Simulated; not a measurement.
Reactions of CH$_{7}$BClNSi, SMILES `C[SiH2]B(N)Cl`.

Program: an electronic-structure code. Geometries: PBE0-D4/def2-TZVP. ΔE: electronic, gas phase. CCSD(T)/CBS adds triple-zeta CCSD(T) − MP2 to the extrapolated MP2 energy (def2 sets, frozen cores). This one scheme is used for every species, atoms too. For atomizations the MP2-based limit and the directly extrapolated one differ by several kJ/mol either way, and by 10 to 25 for some Ge, Se and Sn compounds, so smaller differences from it don't rank the levels. Open shells (•) are unrestricted, without spin–orbit coupling. Spin–orbit coupling would lower the free atoms: a little for B, C, Cl, Si. For Ge outer-core shells are correlated without core-valence functions, so the limit isn't a true one: a few kJ/mol of doubt a bond, and 10 to 20 or more in all where bonds break to atoms. Scalar relativity is left out up to krypton. One conformer a species, not always the lowest.

(1) Order these by ΔE at CCSD(T)/CBS, lowest first. (Estimate.)
A. `C[SiH2]B(N)Cl` + `NC([SiH3])[SiH3]` → `C[SiH2]BN` + `NC([SiH3])[SiH2]Cl`
B. `C[SiH2]B(N)Cl` → `BC[SiH](N)Cl`
C. `C[SiH2]B(N)Cl` + `C[NH][AlH2]` → `C[SiH2][N](C)[AlH2]` + `NBCl`
D. `C[SiH2]B(N)Cl` + H₂ → `C[SiH2]BN` + HCl
E. `C[SiH2]B(N)Cl` → B• + C• + Cl• + 7 H• + N• + Si•
F. `C[SiH2]B(N)Cl` → `NBC[SiH2]Cl`
G. `C[SiH2]B(N)Cl` + `[F][GeH3]` → `C[SiH2][GeH2][F]` + `NBCl`
H. `C[SiH2]B(N)Cl` → `C[SiH](N)BCl`

Largest T1 diagnostic: 0.014, for B•.

Answers

(1) C (-17.2 kcal/mol), F (-10.2 kcal/mol), G (-7.8 kcal/mol), A (-2.7 kcal/mol), B (+7.7 kcal/mol), D (+17.4 kcal/mol), H (+22.5 kcal/mol), E (+1025.7 kcal/mol).

Wall times of runs on species here (2 to 15 atoms): PBE0-D4/def2-TZVP relaxation (14 runs), 0.15 to 72 s each; PBE0-D4/def2-TZVP vibrational analysis (10 runs), 0.15 s to 3.2 min each. They ran on 2 to 4 threads of various Arm Neoverse and Intel Xeon processors (where recorded). Some hosts were shared, and the program was a development build.
